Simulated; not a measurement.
Values are calculated unless marked as measured or tabulated.
Tl LXV, configuration [He] 2s2 2p5 3s2 3p5 3d1 (not the ground configuration). Level of theory: Dirac Kohn-Sham, BLYP, spin-unpolarised, spherical densities, finite nucleus; open shells are shared between the two j in proportion to 2j + 1; Fermi nuclear charge, rms radius 5.4759 fm (a radial shooting solver on a logarithmic mesh with Libxc functionals).

Normalised radial functions P(r) = r R(r) (large component), r in bohr:

r,2p3/2,3s1/2
0.001257,0.0226,0.5002
0.001585,0.0347,0.5843
0.001999,0.0532,0.6764
0.002521,0.0812,0.7741
0.003179,0.1232,0.8724
0.004042,0.1882,0.9665
0.005097,0.2811,1.0375
0.006428,0.4153,1.0717
0.008106,0.6052,1.0463
0.01022,0.8669,0.9342
0.013,1.2289,0.6981
0.01639,1.6749,0.3338
0.02067,2.2061,-0.1605
0.02607,2.7840,-0.7387
0.03314,3.3468,-1.3095
0.04179,3.7338,-1.6540
0.0527,3.8273,-1.5827
0.06646,3.5288,-0.9437
0.08382,2.8498,0.2223
0.1066,1.9181,1.6266
0.1344,1.0584,2.6074
0.1695,0.4493,2.7588
0.2137,0.1372,2.0998
0.2695,0.0277,1.1375
0.3426,0.0030,0.3999
0.4321,0.0002,0.0905
0.5449,0.0000,0.0117
0.6872,0.0000,0.0007
0.8667,0.0000,0.0000

2p3/2: eigenvalue -17745.0 eV, 0 radial nodes, <r> = 0.0636 bohr, 90 % of the charge inside 0.103 bohr. 3s1/2: eigenvalue -8028.2 eV, 2 radial nodes at r = 0.0193, 0.0806 bohr, <r> = 0.165 bohr, 90 % of the charge inside 0.241 bohr.

The run behind this took 0.1 s of wall time on one thread (processor not recorded).
